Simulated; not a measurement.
Initial-state core-level shifts of the actinium ion Ac+ when its valence configuration changes from [Rn] 7s2. Calculated with a radial shooting solver on a logarithmic mesh with Libxc functionals: scalar-relativistic Kohn-Sham, PBEsol, spin-polarised, spherical densities, point nucleus; open shells are filled with parallel spins first (spin-orbit coupling, left out, can overturn this in heavy ions). Shifts are changes of the shell-averaged eigenvalues in eV (positive: less bound).

6d0.5 7s1.5: 1s +0.685; 2p +0.715; 3p +0.709; 6p +0.602
7s1 7p1: 1s -1.200; 2p -1.200; 3p -1.205; 6p -1.103
5f1 7s1: 1s +4.323; 2p +4.522; 3p +4.758; 6p +2.840
6d1 7s1: 1s +1.387; 2p +1.444; 3p +1.433; 6p +1.234
6d1 7p1: 1s +0.077; 2p +0.139; 3p +0.123; 6p +0.008
5f0.5 6d0.5 7s1: 1s +3.003; 2p +3.138; 3p +3.261; 6p +2.113
6d0.5 7s1 7p0.5: 1s +0.094; 2p +0.124; 3p +0.116; 6p +0.054
6d2: 1s +2.616; 2p +2.728; 3p +2.709; 6p +2.355

Run times: 9 timed runs behind this took 0.33 to 0.4 s of wall time each (median 0.35 s), on one thread of Arm Neoverse V2. The hosts were shared with other jobs, which can slow a run.
